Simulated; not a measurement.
Task: The mean radii <r> (bohr) of the occupied orbitals of an atom or ion are listed with their occupations. Calculated with a radial shooting solver on a logarithmic mesh with Libxc functionals: scalar-relativistic Kohn-Sham, exchange-only B88, spin-polarised, spherical densities, finite nucleus; Fermi nuclear charge, rms radius of each element as measured or else 0.836 A^(1/3) + 0.57 fm.

orbital  occ.      <r>
1s up       1  0.01016
1s down     1  0.01016
2s up       1  0.04262
2s down     1  0.04262
2p up       3  0.04255
2p down     3  0.04255
3s up       1   0.1111
3s down     1   0.1111
3p up       3   0.1201
3p down     3   0.1201
3d up       5   0.1107
3d down     5   0.1107
4s up       1   0.2371
4s down     1   0.2371
4p up       3   0.2647
4p down     3   0.2647
4d up       5   0.2733
4d down     5   0.2733
4f up       7   0.2601
4f down     7   0.2601
5s up       1   0.4698
5s down     1   0.4698
5p up       3   0.5418
5p down     3   0.5418
5d up       5   0.6137
5d down     5   0.6136
6s up       1   0.9753
6s down     1   0.9741
5f up       7   0.7526
5f down     7   0.7516
6p up       3    1.232
6p down     3    1.227
7s up       1    2.664
6d up       5    1.963
6d down     4    1.962

Name the element and its charge. Open shells, if any, are filled with parallel spins first.

Result: Z = 110, darmstadtium, charge 0: Ds in [Rn] 5f14 6d9 7s1. The 1s radius gives Z: for a bare nucleus <r> = (2 gamma + 1)/(2Z) with gamma = sqrt(1 - (Z/c)^2), 0.009967 bohr for Z = 110, and screening makes it slightly larger (0.01016 here). The occupations add up to 110, and the charge is Z minus that.

Time and hardware: the run behind this needed 0.48 s of wall time on one thread (processor not recorded).
